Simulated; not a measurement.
Isomers of CH9NSiSn, relaxed with PBE0-D4/def2-TZVP; electronic energies, one conformer each and not always the lowest. Functionals use def2-TZVPP; CBS adds triple-zeta CCSD(T) − MP2 to the MP2 limit of def2-TZVPP and def2-QZVPP.

Elements past krypton have def2 core potentials. Outer-core shells of Sn are correlated without core-valence functions. Spin–orbit coupling is left out.

Task: Order them by energy at frozen-core CCSD(T)/CBS, lowest first. (Best estimate.)
A. `[CH3][SnH2][NH][SiH3]`
B. `C[SiH2][NH][SnH3]`
C. `C[NH][SnH2][SiH3]`
D. `N[CH]([SiH3])[SnH3]`

Result: B (0.0 kJ/mol), A (10.2 kJ/mol), C (119.1 kJ/mol), D (171.4 kJ/mol).

Task: How do r2SCAN-D4, PBE-D4, HF/CBS(def2), B2PLYP place them (kJ/mol, against `C[SiH2][NH][SnH3]`)? (An estimate is asked.)

Result: The calculation gave: 
```tsv
isomer	r2SCAN-D4	PBE-D4	HF/CBS(def2)	B2PLYP
`C[NH][SnH2][SiH3]`	116.5	98.7	129.7	117.5
`[CH3][SnH2][NH][SiH3]`	18.0	16.3	13.9	12.3
`N[CH]([SiH3])[SnH3]`	169.8	152.3	189.8	172.1
```

Wall-clock times of runs on species here (13 atoms): PBE-D4/def2-TZVPP single point (4 runs), 2.8 to 3.2 s each; CCSD(T)/def2-TZVPP single point (4 runs), 5.3 to 5.8 min each. They ran on 4 threads of Arm Neoverse V1 or Arm Neoverse V2. The hosts were shared with other jobs. The program was a development build.
